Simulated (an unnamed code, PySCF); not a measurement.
Gas-phase reaction 2 R1 → P1, each structure at its B3LYP-D3(BJ)/def2-TZVP stationary point, reached from a drawn start (curvature not checked).
P1, F2H2 (SMILES F.F) (charge 0, multiplicity 1):
```csv
atom,x (Å),y (Å),z (Å)
F,-1.6671,-0.1080,0.0000
H,-0.7565,-0.3055,0.0000
F,1.0466,-0.2268,0.0000
H,1.3768,0.6403,0.0000
```
R1, HF (SMILES F) (charge 0, multiplicity 1):
```xyz
2

F      0.000     0.000     0.462
H      0.000     0.000    -0.462
```

P less R. No zero-point or thermal terms. One arrangement of each flexible species, with no search for the lowest. No counterpoise correction.

Correlated levels freeze the cores. CBS(a, b) extrapolates the correlation energy as X⁻³ and adds the Hartree–Fock energy of set b.

Codes used: the unnamed code with Gaussian orbitals; PySCF for the D3/D4 terms. All values are computed, each at the level named.

What reaction energy does B3LYP-D4/def2-TZVPPD give?

-4.7 kcal/mol

Give the reaction energy at the level HF/aug-cc-pVDZ.

-3.6 kcal/mol

Predict the reaction energy from CCSD(T)/CBS(aug-cc-pVTZ, aug-cc-pVQZ).

-4.6 kcal/mol
